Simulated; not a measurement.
Reactions of CH8ClNOSi2, SMILES `CO[SiH2]N[SiH2]Cl`.

Isolated molecules relaxed with PBE0-D4/def2-TZVP; ΔE leaves out vibrations. CBS: MP2 limit from def2 TZ/QZ plus the TZ coupled-cluster correction, frozen cores. This one scheme is used for every species. Double bonds are as drawn, so ΔE can hold a change between cis and trans. Functionals use def2-TZVPP. For Ge outer-core shells are correlated without core-valence functions, which leaves a few kJ/mol of doubt a bond. Scalar relativity is left out up to krypton. Each species was taken in one conformer, which may not be the lowest. Close contacts that the SMILES don't draw, and that count in the energies: Al···F 2.14 Å in `FC[BH][AlH2]`.

```csv
reaction,CCSD(T)/CBS(def2) (kJ/mol)
`CO[SiH2]N[SiH2]Cl` + `C=C[SiH](N)Cl` → `C=C[SiH](Cl)N[SiH2]Cl` + `CO[SiH2]N`,7
`CO[SiH2]N[SiH2]Cl` + `F[SiH]1[CH2][AlH]1` → `CO[SiH2]N[SiH2]F` + `Cl[SiH]1[CH2][AlH]1`,-8
`CO[SiH2]N[SiH2]Cl` + `NCBO` → `CO[SiH2]N[SiH2]O` + `NCBCl`,61
`CO[SiH2]N[SiH2]Cl` + `COC(=O)O` → `O[SiH2]N[SiH2]Cl` + `COC(=O)OC`,-11
`CO[SiH2]N[SiH2]Cl` + `C/C=[N]\[GeH3]` → `C/C=N\[SiH2]Cl` + `CO[SiH2][NH][GeH3]`,?
`CO[SiH2]N[SiH2]Cl` + `BC` → `CO[SiH2]C` + `BN[SiH2]Cl`,?
`CO[SiH2]N[SiH2]Cl` + `C[SiH](S)Cl` → `C[SiH](Cl)S[SiH2]Cl` + `CO[SiH2]N`,4
`CO[SiH2]N[SiH2]Cl` + `FC[BH][AlH2]` → `CO[SiH2][BH][AlH2]` + `FCN[SiH2]Cl`,149
`CO[SiH2]N[SiH2]Cl` + `O[SiH2]S[SiH2]F` → `F[SiH2]S[SiH2]Cl` + `CO[SiH2]N[SiH2]O`,7
`CO[SiH2]N[SiH2]Cl` + `OB(F)[SiH3]` → `[SiH3][SiH2]N[SiH2]Cl` + `COB(O)F`,?
```

(1) Fill in the missing values. (Estimate.)

Largest T1 diagnostic: 0.014, for `OB(F)[SiH3]`.

Answers

(1) Computed: `CO[SiH2]N[SiH2]Cl` + `C/C=[N]\[GeH3]` → `C/C=N\[SiH2]Cl` + `CO[SiH2][NH][GeH3]`: +11.1 kJ/mol; `CO[SiH2]N[SiH2]Cl` + `BC` → `CO[SiH2]C` + `BN[SiH2]Cl`: -55.4 kJ/mol; `CO[SiH2]N[SiH2]Cl` + `OB(F)[SiH3]` → `[SiH3][SiH2]N[SiH2]Cl` + `COB(O)F`: -36.2 kJ/mol.

Wall-clock times of runs on species here (7 to 15 atoms): PBE0-D4/def2-TZVPP single point (29 runs), 1.2 to 15 s each on 2 to 4 threads, plus one NVIDIA H100 GPU for 6 of the runs; PBE0-D4/def2-TZVP vibrational analysis (16 runs), 38 s to 6.3 min each on 2 to 4 threads. They ran on various AMD EPYC, Arm Neoverse and Intel Xeon processors (where recorded). Some hosts and some GPUs were shared, and the program was a development build.
